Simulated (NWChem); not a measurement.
# InNH₅F; SMILES of its parts N.[F][InH2]

```xyz
8

In    -0.1156     0.4547     0.0000
H     -0.4981     1.0134     1.5860
H     -0.4981     1.0134    -1.5860
F      1.6159    -0.5842     0.0000
N     -0.7981    -1.8003     0.0000
H     -1.2457    -2.1903    -0.8275
H     -1.2457    -2.1903     0.8275
H      0.1957    -2.0657     0.0000
```
Atoms are numbered in this order, from 1.

Results from NWChem. The geometry was optimised at PBE0/def2-SVP (def2 core potentials past Kr).

For level PBE/3-21G, non-relativistic:

```
Quantity                     Result
---------------------------  ------
highest occupied level (eV)   -5.43
orbital gap (eV)               5.07
```

Question: Estimate the same quantities for level PBE/STO-3G, non-relativistic.

Answer: The highest occupied level (eV) is -0.24. The orbital gap (eV) comes out as 4.72.
